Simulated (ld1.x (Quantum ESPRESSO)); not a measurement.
**Building the TM potential for strontium (PBE, scalar-relativistic).**

Sr (Z = 38), norm-conserving Troullier–Martins (Kleinman–Bylander form), made with ld1.x (Quantum ESPRESSO) 7.5 (PBE, scalar-relativistic). Core [Ar] 3d10 4s2, reference 4p6 4d0 5s2 5p0. Waves: 5s (bound): rc 2.80 bohr; 4p (bound): rc 2.30 bohr; 4d (bound, empty): rc 2.35 bohr. Local part: all-electron potential smoothed inside 2.10 bohr (lloc = -1). Core correction: none.

All-electron outer shells of the reference configuration (PBE, scalar-relativistic, ld1.x):

```csv
shell,level (eV),outermost node (bohr),outermost maximum (bohr)
3d,-128.02,–,0.38
4s,-40.90,0.59,1.19
4p,-22.82,0.61,1.33
5s,-3.53,1.65,3.72
5p,-1.28,1.96,4.83
4d,-1.28,0.65,2.12
```

What the tests gave:

| Quantity | Value |
| --- | --- |
| Cutoffs needed | 15 Ry and 30 Ry (the cutoffs (Ry, on a coarse ladder) from which the occupation-weighted sum of valence levels, in a spherical-Bessel basis at the reference potential, stays within 10 and 1 mRy of its value at 400 Ry) |
| Ghost test | ghost state, extra bound levels that the all-electron valence spectrum of the same l lacks: s at -35.2 eV; a true bound ghost makes a file unfit for plane-wave use (spherical-Bessel basis up to 400 Ry, 20 bohr box) |
| Largest excitation error | -113 meV (all-electron minus pseudo) for 4p5 4d0 5s2 5p0, out of 7 test configurations |

Generation and tests took about 3.5 s on one core of a shared server CPU.
